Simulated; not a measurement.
A set of 12 reactions (ligand exchange), with CCSD(T)/CBS values in kJ/mol:

| reaction | ΔE |
| --- | --- |
| `O[SiH]([SiH3])N[SiH3]` + `BN` → `BN[SiH3]` + `O[SiH2]N[SiH3]` | -46.2 |
| `[CH3][AlH][S][GeH3]` + `O[SiH2][SiH3]` → `[CH3][AlH][O][SiH2][SiH3]` + `[SH][GeH3]` | -37.9 |
| `C[SiH2][SiH](F)[SiH3]` + `[NH2][Al]([NH2])[OH]` → `[NH2][Al]([NH2])[O][SiH3]` + `C[SiH2][SiH2]F` | -113.6 |
| `[SiH3]C([SiH3])(Cl)Cl` + `C[SiH](O)S` → `C[SiH](S)O[SiH3]` + `[SiH3]C(Cl)Cl` | -104.4 |
| `FC1([SiH3])N[SiH2]1` + `O[Si]1(O)CO1` → `O[Si]1(O[SiH3])CO1` + `FC1N[SiH2]1` | -110.0 |
| `[AlH2][SiH2][SiH2][GaH2]` + `C=N` → `C=[N][GaH2]` + `[AlH2][SiH2][SiH3]` | -1.0 |
| `CO[SiH2][CH](F)[InH2]` + `C[S][AlH][OH]` → `C[S][AlH][O][InH2]` + `CO[SiH2]CF` | -49.0 |
| `C[CH2][SbH][SiH3]` + `[NH2][AlH][OH]` → `[OH][AlH][NH][SiH3]` + `C[CH2][SbH2]` | -17.2 |
| `F[SiH2]O[SiH2]Cl` + HI → `Cl[SiH2]I` + `O[SiH2]F` | 33.4 |
| `CBS[SiH3]` + `NCBCl` → `[SiH3]NCBCl` + `CBS` | 14.7 |
| `[CH3][GeH]([F])[SiH3]` + `B[Si](O)(F)Cl` → `B[Si](F)(Cl)O[SiH3]` + `[CH3][GeH2][F]` | -90.8 |
| `N=C[SiH2]N` + `O=CO` → `N[SiH2]OC=O` + `C=N` | -108.9 |

Gas-phase electronic energies from the program, PBE0-D4/def2-TZVP geometries. CBS: MP2 limit from def2 TZ/QZ plus the TZ coupled-cluster correction, frozen cores. This one scheme is used for every species. Functionals use def2-TZVPP. B3LYP here is the variant with VWN-RPA as its local correlation; programs differ in this. def2 core potentials past Kr. For Ga, Ge, I, In, Sb outer-core shells are correlated without core-valence functions, which leaves a few kJ/mol of doubt a bond. Scalar relativity is left out up to krypton. Each species was taken in one conformer, which may not be the lowest. Close contacts that the SMILES don't draw, and that count in the energies: In···O 2.47 Å in `CO[SiH2][CH](F)[InH2]`.

Q: Give the mean, mean absolute and largest difference (level minus CCSD(T)/CBS, kJ/mol) for: ωB97X-V, ωB97M-V, PBE, r2SCAN, PBE0, B3LYP, HF/def2-TZVPP, MP2/def2-TZVPP, SCS-MP2/def2-TZVPP, CCSD/def2-TZVPP, HF/def2-QZVPP, MP2/def2-QZVPP, SCS-MP2/def2-QZVPP, HF/CBS(def2). (An estimate is asked.)

A: Computed: 
| level | mean | mean absolute | largest |
| --- | --- | --- | --- |
| ωB97X-V | -0.7 | 2.8 | -5.4 |
| ωB97M-V | -0.4 | 2.0 | -5.8 |
| PBE | 11.2 | 13.5 | 26.2 |
| r2SCAN | 2.4 | 3.4 | 8.4 |
| PBE0 | 6.8 | 8.4 | 16.8 |
| B3LYP | -3.6 | 5.3 | -14.0 |
| HF/def2-TZVPP | -18.9 | 22.1 | -34.5 |
| MP2/def2-TZVPP | -3.4 | 3.6 | -9.0 |
| SCS-MP2/def2-TZVPP | -7.3 | 8.5 | -15.2 |
| CCSD/def2-TZVPP | -3.8 | 5.7 | 11.4 |
| HF/def2-QZVPP | -20.3 | 23.8 | -36.8 |
| MP2/def2-QZVPP | -3.2 | 3.7 | -8.4 |
| SCS-MP2/def2-QZVPP | -7.2 | 7.7 | -14.5 |
| HF/CBS(def2) | -20.5 | 24.1 | -37.1 |

The largest T1 diagnostic in the set is 0.017, for `C=[N][GaH2]` (customary mark 0.02).

CCSD(T)/CBS is a level of theory with its own doubt, and the functionals carry their triple-zeta basis error, so these figures describe this set and don't rank the functionals.

Wall-clock times of runs on species here (2 to 14 atoms): PBE0-D4/def2-TZVPP single point (47 runs), 0.35 to 6.5 s each on 2 to 4 threads, plus one NVIDIA H100 GPU for 4 of the runs; wB97X-V/def2-TZVPP single point (47 runs), 0.9 to 15 s each on 2 to 4 threads, plus one NVIDIA H100 GPU for 4 of the runs; wB97M-V/def2-TZVPP single point (47 runs), 1.2 to 23 s each on 2 to 4 threads, plus one NVIDIA H100 GPU for 4 of the runs; MP2/def2-QZVPP single point (41 runs), 3.6 to 42 s each on 2 to 4 threads, plus one NVIDIA H100 GPU for 4 of the runs; PBE0-D4/def2-TZVP relaxation (47 runs), 2 s to 6.5 min each on 2 to 4 threads, plus one NVIDIA H100 GPU for 4 of the runs; PBE0-D4/def2-TZVP vibrational analysis (35 runs), 3.6 s to 3.9 min each on 2 to 4 threads, plus one NVIDIA H100 GPU for one of the runs. They ran on various AMD EPYC, Arm Neoverse and Intel Xeon processors (where recorded). Some hosts and some GPUs were shared with other jobs. The program was a development build.
